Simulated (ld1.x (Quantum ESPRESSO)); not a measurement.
## Li: TM pseudisation with PBE, non-relativistic reference atom.

```json
{
 "Element": "Li",
 "Generator": "ld1.x (Quantum ESPRESSO) 7.5",
 "Type": "norm-conserving Troullier–Martins (Kleinman–Bylander form)",
 "Functional": "PBE",
 "Relativity": "non-relativistic",
 "Frozen core": "none",
 "Valence charge": "3",
 "Reference configuration": "1s2 2s1 2p0",
 "Partial waves": "1s (bound): rc 0.45 bohr; 2p (bound, empty): rc 4.20 bohr; 3d channel at -0.1 Ry: rc 4.40 bohr",
 "Local potential": "all-electron potential smoothed inside 4.30 bohr (lloc = -1)",
 "Core correction": "none"
}
```

Occupied shells without a wave of their own: 2s. They enter only through the test configuration that unscreens the potential.

Estimate the cutoffs (Ry, on a coarse ladder) from which the occupation-weighted sum of valence levels, in a spherical-Bessel basis at the reference potential, stays within 10 and 1 mRy of its value at 400 Ry.

300 Ry and over 300 Ry.

What does a ghost test show?

No extra level below or beside the all-electron valence levels (s, p, d, f tested).

Which valence shell sets the plane-wave cutoff?

1s: its level needs over 300 Ry to come within 1 mRy, against 45 Ry for 2s.

Tests: 1s2 2s0 2p0; 1s2 2s0.5 2p0; 1s2 2s0 2p1; 1s1 2s1 2p0. Which has the largest error in its energy relative to the reference configuration, and how large is it?

1s2 2s0 2p0, with +2587 meV (all-electron minus pseudo) on +5.30 eV.

Run time: the run behind this took 0.62 s of wall time on one thread (processor not recorded).
